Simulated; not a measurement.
C4H10N, charge +1, triplet, geometry from GFN2-xTB of the parent state (a state made from the parent by changing its charge; the spin is typed, not shown lowest); CAM-B3LYP/STO-3G.

The program was given this input:
Input:
```yaml
crystal:
  periodic: [false, false, false]
  atoms:
    - {symbol: C, position_ang: [0.19015195, 1.21024700, -0.90299999]}
    - {symbol: C, position_ang: [0.03242255, 0.04208387, 0.08152079]}
    - {symbol: C, position_ang: [0.52550450, -1.26421204, -0.61543363]}
    - {symbol: C, position_ang: [-1.44634897, -0.16396132, 0.45490665]}
    - {symbol: N, position_ang: [0.77388566, 0.15688990, 1.26245358]}
    - {symbol: H, position_ang: [-0.40178292, 1.04011783, -1.79922751]}
    - {symbol: H, position_ang: [-0.14568609, 2.13415615, -0.43541975]}
    - {symbol: H, position_ang: [1.23304723, 1.32920529, -1.19355765]}
    - {symbol: H, position_ang: [0.43150083, -2.09978383, 0.07115875]}
    - {symbol: H, position_ang: [-0.08013764, -1.44392391, -1.49952948]}
    - {symbol: H, position_ang: [1.56825145, -1.15958780, -0.90388770]}
    - {symbol: H, position_ang: [-1.52798287, -0.95846955, 1.19019740]}
    - {symbol: H, position_ang: [-1.84204757, 0.74969235, 0.89091934]}
    - {symbol: H, position_ang: [-2.02909234, -0.42089903, -0.42560978]}
    - {symbol: H, position_ang: [1.56635023, 0.78631822, 1.15981821]}
basis:
  gaussian:
    orbitals: STO-3G
hamiltonian:
  xc: cam_b3lyp
total_charge: 1
magnetization: {spin_polarized: false, initial_magnetization: 2}
```

Problem. Predict the main parts of the log of this run.

Solution. 
```
Functional definition: CAM-B3LYP
492 factors; integrals over basis functions are off by at most 4.1e-5 eV
200 factors; integrals over basis functions are off by at most 2.5e-6 eV
mean field evaluation 1: about -5716.2309 eV, gradient 1.1e1 eV
mean field evaluation 2: about -5716.1724 eV, gradient 1.1e1 eV
mean field evaluation 4: about -5716.8302 eV, gradient 2.7e0 eV
mean field evaluation 8: about -5716.8892 eV, gradient 1.5e-1 eV
mean field evaluation 16: about -5716.8894 eV, gradient 9.4e-6 eV
mean field -5716.88936081 eV, -210.0918089628 hartree, gradient 9.4e-6 eV, S^2 2.000000; 0 other end points of the search recorded, 0 dependent functions left out
reference -5716.88946510 eV, -210.0918127954 hartree; 21, 19 occupied and 14, 16 virtual orbitals, 492 factors
Total energy: -5716.88946510 eV, -210.0918127954 hartree
```
